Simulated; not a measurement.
Isolated molecules relaxed with PBE0-D4/def2-TZVP; ΔE leaves out vibrations. CBS: MP2 limit from def2 TZ/QZ plus the TZ coupled-cluster correction, frozen cores. DFT in def2-TZVPP. For Ge outer-core shells are correlated without core-valence functions, which leaves a few kJ/mol of doubt a bond. Scalar relativity is left out up to krypton. Each species was taken in one conformer, which may not be the lowest.

Consider the redistribution: `[SiH3]S[CH2][GeH3]` + `BCC#C` → `C#CC[SiH3]` + `BS[CH2][GeH3]`.

```csv
level,ΔE (kcal/mol)
PBE0-D4,-12.0
ωB97X-V,-11.0
B2PLYP,-11.9
PBE,-13.2
r2SCAN,-12.6
PBE0,-11.9
MP2/def2-TZVPP,-12.2
CCSD/CBS(def2),-10.5
```

Problem. What does CCSD(T)/CBS give? (Best estimate.)

Solution. The program gave: -11.4 kcal/mol. The listed levels differ from it by -0.6, 0.4, -0.5, -1.8, -1.2, -0.5, -0.8, 0.9 kcal/mol.

Largest T1 diagnostic among the species: 0.013.

From PBE to PBE0 (25 % exact exchange), in def2-TZVPP and without D4, ΔE moves by +1.3 kcal/mol. In def2-TZVPP, CCSD(T) changes the Hartree–Fock value by −4.7 kcal/mol (the triples alone add −0.9 kcal/mol) and MP2 changes it by −4.5 kcal/mol.

CCSD(T)/CBS has its own doubt, a few kJ/mol and more with outer-core shells, so smaller differences from it don't rank the levels.

Wall times of runs on species here (9 to 12 atoms): PBE0-D4/def2-TZVPP single point (4 runs), 1.3 to 3.9 s each; PBE0-D4/def2-TZVP vibrational analysis (3 runs), 53 s to 3.5 min each. They ran on 2 to 4 threads of various AMD EPYC, Arm Neoverse and Intel Xeon processors (where recorded). Some hosts were shared, and the program was a development build.
